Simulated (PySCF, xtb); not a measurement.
Al(F)(Et)(OH) (C₂H₆AlFO), SMILES C[CH2][Al]([OH])[F].

GFN2-xTB run with xtb at its own geometry gives an orbital gap of 4.30 eV and a dipole moment of 2.88 D.

Geometry optimised at B3LYP-D3(BJ)/def2-SVP. The values are those of a single conformer.

Question: What does ωB97X/def2-TZVP (PySCF) give? (Estimate from the structure and the level; the computed values follow.)

Answer: gap 12.24 eV (levels -10.60 and 1.64 eV), dipole 0.70 D.
